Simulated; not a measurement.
The copper ion Cu+, configuration [Ar] 3d9.5 4p0.5 (fractional occupations, a model configuration). Method: scalar-relativistic Kohn-Sham, SCAN, spin-polarised, spherical densities, finite nucleus; open shells are filled with parallel spins first; meta-GGA in the generalised Kohn-Sham scheme; Fermi nuclear charge, rms radius 3.8823 fm; computed with a radial shooting solver on a logarithmic mesh with Libxc functionals.

Normalised radial functions P(r) = r R(r), r in bohr:

r           3s up   3d up  3d down
0.004008   0.1369  0.0000   0.0000
0.005261   0.1719  0.0000   0.0000
0.00696    0.2145  0.0001   0.0001
0.00921    0.2628  0.0002   0.0002
0.01219    0.3140  0.0004   0.0004
0.01612    0.3621  0.0010   0.0010
0.02133    0.3967  0.0021   0.0021
0.02823    0.4017  0.0045   0.0045
0.03705    0.3580  0.0094   0.0093
0.04902    0.2411  0.0194   0.0194
0.06486    0.0378  0.0390   0.0390
0.08582   -0.2375  0.0755   0.0754
0.1136    -0.5226  0.1394   0.1392
0.1502    -0.6971  0.2423   0.2419
0.1988    -0.6153  0.3918   0.3912
0.2609    -0.2141  0.5757   0.5746
0.3452     0.4426  0.7781   0.7766
0.4568     1.0608  0.9394   0.9377
0.6044     1.3259  1.0017   1.0003
0.7997     1.1383  0.9379   0.9376
1.058      0.7044  0.7763   0.7774
1.4        0.3103  0.5756   0.5773
1.838      0.0966  0.3834   0.3847
2.431      0.0180  0.2200   0.2200
3.217      0.0018  0.1050   0.1038
4.257      0.0001  0.0390   0.0374
5.632      0.0000  0.0101   0.0093
7.452      0.0000  0.0016   0.0014
9.86       0.0000  0.0001   0.0001

3s up: eigenvalue -131.63 eV, 2 radial nodes at r = 0.0677, 0.288 bohr, <r> = 0.710 bohr, 90 % of the charge inside 1.06 bohr. 3d up: eigenvalue -17.450 eV, 0 radial nodes, <r> = 0.966 bohr, 90 % of the charge inside 1.71 bohr. 3d down: eigenvalue -16.732 eV, 0 radial nodes, <r> = 0.967 bohr, 90 % of the charge inside 1.71 bohr.

Empty levels of this run are not shown, since the potential may be unsettled where no density lies.

The run behind this took 0.15 s (wall time) on one thread (processor not recorded).
